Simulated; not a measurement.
Input (CAM-B3LYP/def2-TZVPD):

Input:
```yaml
crystal:
  periodic: [false, false, false]
  atoms:
    - {symbol: W, position_ang: [-0.06392434, -0.10995229, -0.08652031]}
    - {symbol: O, position_ang: [1.63317091, 0.01788959, -0.38614974]}
    - {symbol: O, position_ang: [-0.27318225, -0.43492179, 1.59777763]}
    - {symbol: O, position_ang: [-0.76868855, 1.43409090, -0.41131505]}
basis:
  gaussian:
    orbitals: def2-TZVPD
hamiltonian:
  xc: {name: CAM-B3LYP}
output: {forces: true}
```

Output:

```
Functional definition: CAM-B3LYP
integrals: 0.09 GiB planned
945 factors; their error is unknown
integrals: 0.12 GiB planned
252 factors; integrals over basis functions are off by at most 3.4e-5 eV
mean field: 0.77 GiB planned
mean field evaluation 1: about -7942.8152 eV, gradient 1.2e2 eV
mean field evaluation 2: about -7723.2496 eV, gradient 3.5e2 eV
mean field evaluation 4: about -7967.7910 eV, gradient 8.2e0 eV
mean field evaluation 8: about -7967.9224 eV, gradient 2.7e-1 eV
mean field evaluation 16: about -7967.9503 eV, gradient 4.2e-4 eV
mean field -7967.95028112 eV, -292.8167719606 hartree, gradient 4.0e-5 eV, S^2 0.000000; 0 other end points of the search recorded, 0 dependent functions left out
the calculation of the forces begins
reference -7967.95040830 eV, -292.8167766342 hartree; 19, 19 occupied and 144, 144 virtual orbitals, 945 factors
Total energy: -7967.95040830 eV, -292.8167766342 hartree
Atom 0 at    -0.063924    -0.109952    -0.086520 Å, force     0.436825     0.751845     0.591345 eV/Å
Atom 1 at     1.633171     0.017890    -0.386150 Å, force    -0.667445    -0.133889     0.040164 eV/Å
Atom 2 at    -0.273182    -0.434922     1.597778 Å, force     0.025296     0.030656    -0.680766 eV/Å
Atom 3 at    -0.768689     1.434091    -0.411315 Å, force     0.205324    -0.648612     0.049256 eV/Å
Dipole moment:    -0.504973    -0.868573    -0.683471 e Å
```
